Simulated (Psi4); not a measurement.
Input for Psi4:
```
memory 2 GB

molecule mol {
0 1
  Sb   -0.047521   -0.063075    0.423837
  F    -0.980307   -1.202355   -0.971228
  C    -0.639744    1.726690   -0.642519
  H    -0.624117    1.500610   -1.701861
  H     0.057313    2.525968   -0.419745
  H    -1.638404    2.024865   -0.348828
  C     1.819869   -0.250266   -0.666153
  H     1.961873    0.611385   -1.307201
  H     1.757784   -1.147838   -1.268142
  H     2.651163   -0.335531    0.023160
}

set basis def2-svpd
set reference rks

energy('cam-b3lyp')
print_variables()
```

Problem. Give the dipole moment at the level CAM-B3LYP/def2-SVPD in Psi4.

Solution. 3.40 D

Problem. What total energy does CAM-B3LYP/def2-SVPD give?

Solution. -419.722862 Ha

Problem. What nuclear repulsion energy does CAM-B3LYP/def2-SVPD give?

Solution. 208.2286 Eh

Problem. What number of basis functions does CAM-B3LYP/def2-SVPD give?

Solution. 143
